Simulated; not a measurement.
Trial structure: [BH3(SiH3)]−, start shape: trigonal monopyramidal, Si at the apex.

```xyz
8

B      0.0000     0.0000    -1.1973
Si     0.0000     0.0000     0.8267
H     -1.3951     0.0000     1.3208
H      0.6976    -1.2082     1.3208
H      0.6976     1.2082     1.3208
H      1.1936     0.0000    -1.1973
H     -0.5968     1.0337    -1.1973
H     -0.5968    -1.0337    -1.1973
```
Charge -1, spin multiplicity 1.

Method: PBE/def2-TZVPD, restricted.

After 6 energy evaluations the energy has fallen by 0.79 eV and the intended bonds are there, in a shape that is tetrahedral. The end point (C3v): minimum.

Final distances B1–Si2 2.015 Å, B1–H6 1.232 Å, B1–H7 1.232 Å, B1–H8 1.232 Å; angles at B1 108, 108, 108, 111, 111, 111°.

Bonds are judged by distance (1.2 times the sum of covalent radii, 1.32 for bridging hydrogen, 1.5 where pieces are held stiffly; atoms across a flat four-ring of two O, N, S or halogen bridges, and doubly bridged s-block atoms, are not joined).
